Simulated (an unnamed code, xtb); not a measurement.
One start relaxed at several levels (xtb for GFN2-xTB, else the unnamed code in def2-TZVP with def2 ECPs; the unnamed code runs restricted): O3Zr, start arrangement: centred triangle, atoms in the order O-O-Zr-O.

```xyz
4

O      0.0000     0.0000     0.0000
O     -0.0908     1.2656    -1.1617
Zr    -1.3693    -0.3761     0.9710
O      1.4601    -0.8894     0.1906
```
Charge 0, spin multiplicity 1.

The start has about C2v symmetry, which a relaxation tends to keep; saddle points are then followed down their imaginary modes, and whether a run stops on one can hang on numerical noise. Bonds are judged by distance (1.2 times the sum of covalent radii, 1.32 for bridging hydrogen, 1.5 where pieces are held stiffly; atoms across a flat four-ring of two O, N, S or halogen bridges, and doubly bridged s-block atoms, are not joined).

```json
[
 {"level": "GFN2-xTB", "first stationary point": "saddle of order 2, 297i, 24i cm⁻¹", "lowering from it (kcal/mol)": "57.7", "final structure": "planar, 5 bonds (2 O with 2 neighbours, 1 O with 3 neighbours, 1 Zr with 3 neighbours)", "point group": "C2v", "O–O bonds (Å)": "1.428", "O–Zr bonds (Å)": "1.880 to 2.373", "lowest mode (cm⁻¹)": "104", "rough cost (core-s, shared machine)": "-"},
 {"level": "B3LYP (VWN5)-D3(BJ)", "first stationary point": "minimum", "lowering from it (kcal/mol)": "0.0", "final structure": "three-dimensional, 4 bonds (1 O with 1 neighbour, 2 O with 2 neighbours, 1 Zr with 3 neighbours)", "point group": "Cs", "O–O bonds (Å)": "1.493", "O–Zr bonds (Å)": "1.763 to 1.967", "lowest mode (cm⁻¹)": "191", "rough cost (core-s, shared machine)": "200"}
]
```

Spin–orbit coupling is left out, which matters for heavy atoms. The multiplicity was held at 1; other spin states were not compared, and one may lie lower.
GFN2-xTB: Another start of this set ends 77.8 kcal/mol lower at this level (three-dimensional, 4 bonds (1 O with 1 neighbour, 2 O with 2 neighbours, 1 Zr with 3 neighbours); Cs).
B3LYP (VWN5)-D3(BJ): The run left the plane of its flat start without a push: numerical noise or an electronic solution of lower symmetry broke it.
